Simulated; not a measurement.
The numbers below are computed, except where a source is named.
Coulomb parameter of the 5f shell of neutral californium in the model configuration [Rn] 5f9 6d1 7s2, as a second difference U = [E(n + 0.25) + E(n - 0.25) - 2 E(n)] / (0.25)^2 with all orbitals relaxed. "Bare": the charge of the atom changes with n. "Screened": the 6d shell takes up the change at fixed total charge, which measures U(5f,5f) + U(6d,6d) - 2 U(5f,6d). Level of theory: scalar-relativistic Kohn-Sham, r2SCAN, spin-unpolarised, spherical densities, finite nucleus; meta-GGA in the generalised Kohn-Sham scheme; Fermi nuclear charge, rms radius 5.84 fm (estimated from 0.836 A^(1/3) + 0.57 fm) (a radial shooting solver on a logarithmic mesh with Libxc functionals).

| case | configuration | E - E(n) (eV) |
|---|---|---|
| start | [Rn] 5f9 6d1 7s2 | 0.000 |
| bare +0.25 | [Rn] 5f9.25 6d1 7s2 | -1.791 |
| bare -0.25 | [Rn] 5f8.75 6d1 7s2 | 2.468 |
| screened +0.25 | [Rn] 5f9.25 6d0.75 7s2 | -1.592 |
| screened -0.25 | [Rn] 5f8.75 6d1.25 7s2 | 1.792 |

U(bare) = 10.832 eV, U(screened by 6d) = 3.200 eV, against the Slater integral F0(5f,5f) = 21.798 eV with frozen orbitals. The step up makes a negative ion, whose loosely bound charge lowers the bare value.

Time and hardware: 5 timed runs behind this took 0.19 to 0.25 s of wall time each (median 0.19 s), on one thread (processor not recorded).
